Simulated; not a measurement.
All-electron atom: Ta3+ in [Xe] 4f14 5d2.

Calculated with a radial shooting solver on a logarithmic mesh with Libxc functionals: scalar-relativistic Kohn-Sham, RPBE, spin-polarised, spherical densities, point nucleus; open shells are filled with parallel spins first (spin-orbit coupling, left out, can overturn this in heavy ions).

Energy parts (hartree):
part                       energy
total                 -15603.3540
kinetic                17147.2344
electron-nucleus      -38466.6573
Hartree                 6030.9443
exchange-correlation    -314.8755

Orbitals (lengths in bohr, moments of r in powers of bohr):
| orbital | occ. | eigenvalue (hartree) | <r^4> |
|---|---|---|---|
| 1s up | 1 | -2477.006 | 6.199e-07 |
| 1s down | 1 | -2477.006 | 6.199e-07 |
| 2s up | 1 | -426.4328 | 0.00009377 |
| 2s down | 1 | -426.4294 | 0.00009377 |
| 2p up | 3 | -373.7619 | 0.00007327 |
| 2p down | 3 | -373.7592 | 0.00007327 |
| 3s up | 1 | -98.48497 | 0.003461 |
| 3s down | 1 | -98.48444 | 0.003460 |
| 3p up | 3 | -82.82266 | 0.003713 |
| 3p down | 3 | -82.82197 | 0.003713 |
| 3d up | 5 | -64.57137 | 0.002875 |
| 3d down | 5 | -64.56940 | 0.002875 |
| 4s up | 1 | -20.90417 | 0.08194 |
| 4s down | 1 | -20.90179 | 0.08194 |
| 4p up | 3 | -15.76803 | 0.1093 |
| 4p down | 3 | -15.76595 | 0.1093 |
| 4d up | 5 | -9.19862 | 0.1633 |
| 4d down | 5 | -9.19609 | 0.1629 |
| 4f up | 7 | -1.94084 | 0.6665 |
| 4f down | 7 | -1.93300 | 0.6369 |
| 5s up | 1 | -3.72490 | 2.706 |
| 5s down | 1 | -3.68957 | 2.647 |
| 5p up | 3 | -2.48633 | 5.240 |
| 5p down | 3 | -2.43691 | 5.145 |
| 5d up | 2 | -1.09400 | 25.55 |
| 5d down | 0 | -1.03284 | 26.28 |
| 6s up | 0 | -1.01327 | 93.54 |
| 6s down | 0 | -0.96828 | 91.19 |
| 6p up | 0 | -0.75291 | 198.2 |

The highest occupied level is 5d up at -29.769 eV. For comparison, the ionisation energy in NIST's Atomic Spectra Database is 35 eV (theoretical). In exact Kohn-Sham theory the highest level is minus the ionisation energy, but local and semilocal functionals leave it too shallow, through self-interaction and a potential that decays too fast; potentials with the right tail come closer. Summed over all electrons, <r^2> = 34.89 bohr^2, which gives a Langevin (diamagnetic) susceptibility term of -27.6 x 10^-6 cm^3/mol. The density falls to 0.001 e/bohr^3 at r = 3.38 bohr. Spin moment in Bohr magnetons: 2.

The run behind this took 0.44 s of wall time on one thread (processor not recorded).
